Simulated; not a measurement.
Numerical settings for neutral einsteinium, [Rn] 5f11 7s2. Method: Dirac Kohn-Sham, PBE, spin-unpolarised, spherical densities, point nucleus; open shells are shared between the two j in proportion to 2j + 1; computed with a radial shooting solver on a logarithmic mesh with Libxc functionals. The defaults (mesh step 0.008 in ln r, mesh end at 40 bohr or more with all orbitals vanishing there, Anderson mixing 0.5 over 9 steps, residual threshold near 1e-9 with the energy settled to 1e-9 hartree or 1e-11 of itself, here a cap of 68 iterations) give E = -34007.052 hartree and 5f7/2 at -3.616 eV in 16 iterations. Times are rough (one thread of a shared host). Changes against that run (0 stands for a change within the tolerance of the run):

setting                    iterations         converged  E (mhartree)  e(5f7/2) (meV)  CPU (s)
mesh step in ln r 0.08              2                no      diverged               -     0.09
mesh step in ln r 0.003            16               yes             0               0     0.79
mesh step in ln r 0.02             16               yes      +0.00306               0     0.14
mesh end (bohr) 2                  13  level above zero     +2.51e+04       +7.03e+04      0.2
mesh end (bohr) 20                 16               yes             0         +0.0096      0.3
residual threshold 1e-05           11               yes             0          -0.206     0.25
residual threshold 0.01             9               yes             0           +4.63     0.22
mixing 0.2                         39               yes             0               0     0.79
linear mixing, mixing 0.8          68                no     +6.33e+04            +774      2.7
linear mixing, mixing 0.5          50               yes             0               0     0.77
mixing history 3                   20               yes             0               0     0.35
iteration cap 5                     5                no         +9.69            -979     0.12

Settled on a wrong energy, with an occupied level pushed above zero by the early mesh end: mesh end (bohr) 2 (+25.1 hartree). Apart from these: no run marked as converged misses the energy by more than 1 mhartree. A mesh that ends early acts as a hard wall.

Hardware used for the timed runs behind this: one thread of Arm Neoverse N1. The machines were shared with other jobs.
